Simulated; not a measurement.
CH₆AlBO (`OC[BH][AlH2]`), relaxed with RKS PBE0-D4/def2-TZVP from a PBE-D4/def2-SVP geometry. The force threshold is 0.005 eV/Å; the program also tests the step.

Total charge 0; spin multiplicity 1.

Start:

```xyz
10

O    -0.080   -1.758    1.589
C     0.249   -0.713    0.770
B    -0.750   -0.018   -0.132
Al   -0.137    1.711   -1.191
H     0.736   -2.167    1.936
H     1.283   -0.327    0.912
H     0.282   -0.994   -0.472
H    -1.837   -0.561   -0.220
H    -1.126    2.952   -1.468
H     1.380    1.876   -1.725
```

```json
{"step": "1", "energy (eV)": "-10447.1330", "largest force (eV/Å)": "0.663", "largest move (Å)": "0.000"}
{"step": "2", "energy (eV)": "-10447.1638", "largest force (eV/Å)": "0.337", "largest move (Å)": "0.029"}
{"step": "3", "energy (eV)": "-10447.1701", "largest force (eV/Å)": "0.142", "largest move (Å)": "0.016"}
{"step": "4 (rejected)", "energy (eV)": "-10447.1695", "largest force (eV/Å)": "0.392", "largest move (Å)": "0.049"}
{"step": "5", "energy (eV)": "-10447.1743", "largest force (eV/Å)": "0.066", "largest move (Å)": "0.024"}
{"step": "6", "energy (eV)": "-10447.1766", "largest force (eV/Å)": "0.090", "largest move (Å)": "0.044"}
{"step": "7", "energy (eV)": "-10447.1778", "largest force (eV/Å)": "0.073", "largest move (Å)": "0.069"}
{"step": "8", "energy (eV)": "-10447.1790", "largest force (eV/Å)": "0.070", "largest move (Å)": "0.073"}
{"step": "9", "energy (eV)": "-10447.1795", "largest force (eV/Å)": "0.283", "largest move (Å)": "0.195"}
{"step": "10", "energy (eV)": "-10447.1832", "largest force (eV/Å)": "0.162", "largest move (Å)": "0.024"}
{"step": "11", "energy (eV)": "-10447.1836", "largest force (eV/Å)": "0.336", "largest move (Å)": "0.107"}
{"step": "12", "energy (eV)": "-10447.1945", "largest force (eV/Å)": "0.180", "largest move (Å)": "0.132"}
{"step": "13", "energy (eV)": "-10447.2004", "largest force (eV/Å)": "0.413", "largest move (Å)": "0.195"}
{"step": "14", "energy (eV)": "-10447.2027", "largest force (eV/Å)": "0.284", "largest move (Å)": "0.105"}
{"step": "15", "energy (eV)": "-10447.2273", "largest force (eV/Å)": "0.160", "largest move (Å)": "0.198"}
{"step": "16", "energy (eV)": "-10447.2362", "largest force (eV/Å)": "0.189", "largest move (Å)": "0.128"}
{"step": "17 (rejected)", "energy (eV)": "-10447.2221", "largest force (eV/Å)": "0.566", "largest move (Å)": "0.195"}
{"step": "18", "energy (eV)": "-10447.2400", "largest force (eV/Å)": "0.154", "largest move (Å)": "0.098"}
{"step": "19", "energy (eV)": "-10447.2448", "largest force (eV/Å)": "0.021", "largest move (Å)": "0.090"}
{"step": "20", "energy (eV)": "-10447.2455", "largest force (eV/Å)": "0.113", "largest move (Å)": "0.095"}
{"step": "21", "energy (eV)": "-10447.2460", "largest force (eV/Å)": "0.055", "largest move (Å)": "0.015"}
{"step": "22", "energy (eV)": "-10447.2469", "largest force (eV/Å)": "0.014", "largest move (Å)": "0.036"}
{"step": "23", "energy (eV)": "-10447.2473", "largest force (eV/Å)": "0.040", "largest move (Å)": "0.052"}
{"step": "24", "energy (eV)": "-10447.2473", "largest force (eV/Å)": "0.047", "largest move (Å)": "0.038"}
{"step": "25", "energy (eV)": "-10447.2475", "largest force (eV/Å)": "0.030", "largest move (Å)": "0.009"}
{"step": "26", "energy (eV)": "-10447.2475", "largest force (eV/Å)": "0.033", "largest move (Å)": "0.007"}
{"step": "27", "energy (eV)": "-10447.2476", "largest force (eV/Å)": "0.009", "largest move (Å)": "0.007"}
{"step": "28", "energy (eV)": "-10447.2476", "largest force (eV/Å)": "0.002", "largest move (Å)": "0.007"}
```

End:

```xyz
10

O    -0.203   -1.930    1.310
C     0.337   -0.765    0.715
B    -0.624   -0.041   -0.266
Al   -0.160    1.736   -1.336
H     0.454   -2.311    1.898
H     0.650   -0.027    1.478
H     1.267   -0.986    0.158
H    -1.710   -0.535   -0.425
H    -0.499    3.176   -0.739
H     0.487    1.682   -2.793
```

It took 100 s on 2 threads of an Arm Neoverse V2 on a shared host, with 0.34 GiB of host memory at the peak.
